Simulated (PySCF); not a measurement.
## Core binding energy against partial charge

C5H15NSi2.
SMILES with atom numbers: `[CH3:1][N:2]([CH3:3])[Si@H:4]1[CH2:5][CH2:6][CH2:7][SiH2:8]1`

Binding energies: PySCF, delta-SCF UKS SCAN, pcX-2 on the ionised atom, pcseg-1 elsewhere, spin-free X2C. Charges: PBE0/pcSseg-1 ground-state density, for the ionised atom.

```json
{"atom": "C5", "environment": "sp3 carbon bound to silicon", "C 1s (eV)": "289.72", "Mulliken (e)": "-0.541", "IAO (e)": "-0.535", "Hirshfeld (e)": "-0.161", "ESP (e)": "-0.300"}
{"atom": "C7", "environment": "sp3 carbon bound to silicon", "C 1s (eV)": "289.83", "Mulliken (e)": "-0.509", "IAO (e)": "-0.517", "Hirshfeld (e)": "-0.155", "ESP (e)": "-0.195"}
{"atom": "C6", "environment": "ring CH2 carbon", "C 1s (eV)": "290.48", "Mulliken (e)": "-0.251", "IAO (e)": "-0.235", "Hirshfeld (e)": "-0.065", "ESP (e)": "-0.052"}
{"atom": "C1", "environment": "N-methyl carbon", "C 1s (eV)": "291.30", "Mulliken (e)": "-0.090", "IAO (e)": "-0.289", "Hirshfeld (e)": "-0.067", "ESP (e)": "-0.286"}
```

Task: Give the correlation coefficient and slope of binding energy on charge for each scheme.

Result: Mulliken: r = 0.99, slope 3.3 eV per e; Hirshfeld: r = 0.88, slope 12.0 eV per e; IAO: r = 0.81, slope 3.8 eV per e; ESP: r = -0.02, slope -0.1 eV per e. Mulliken charges have the highest r, on only 4 points.

Task: The point-charge model writes a binding energy as kq + V + constant, with V the potential of the other atoms' charges at the site. What does it give with the ESP charges?

Result: V = Σ 14.40 eV Å × q/r over all other atoms: +3.78 eV at C5, +2.30 eV at C7, -0.17 eV at C6, +3.02 eV at C1. Fitting binding energy − V to q gives k = 14.7 eV per e and leaves an rms residual of 0.88 eV, against 0.63 eV for the fit on q alone. The model has no term for differences in relaxation between sites.

The structure is a single PBE0-D3(BJ)/def2-SVP conformer in the gas phase; no vibrational or solvent corrections.

Timing: of two timed runs behind this (inputs of 23 atoms), the shorter took 47 s of wall time and the longer 3.8 min, on one thread of Arm Neoverse V1. For example: PBE0/pcSseg-1 NMR shielding, 47 s. The hosts were shared, so the times are rough.
